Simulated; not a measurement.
Kinetic energies: the exact non-interacting value of the Kohn-Sham orbitals and orbital-free approximations, as 100 (|E| - |E exact|)/|E exact|, negative where the magnitude is too small. Species: Sb3+ [Kr] 4d10 5s2; Cu+ [Ar] 3d10; H 1s1. All-electron calculation, non-relativistic Kohn-Sham, exchange-only PBE, spin-polarised, spherical densities, point nucleus. Program: a radial shooting solver on a logarithmic mesh with Libxc functionals. Every spin shell is full or empty, so the densities are truly spherical. Functionals are evaluated on that one density, not self-consistently.

functional,Sb3+,Cu+,H
exact (hartree),6310.98,1638.67,0.494320
Thomas-Fermi,-5.26,-6.46,-9.27
von Weizsacker,-58.69,-50.05,0.00
TF + vW,+36.05,+43.48,+90.73
TF + vW/9,-0.67,-0.91,+1.84
LC94,+0.07,-0.15,+1.42
revAPBEK,+0.30,+0.19,+2.20
Perdew 92,-0.66,-0.90,+1.86
Pearson,-0.91,-1.35,-3.14
LKT,+19.06,+23.64,+61.30
PG1,+14.97,+18.73,+53.83
DePristo-Kress,-0.09,-0.23,+1.68
Ernzerhof,-0.40,-0.52,+5.39

Cost: 3 timed runs behind this took 0.05 to 0.19 s of wall time each, on one thread (processor not recorded).
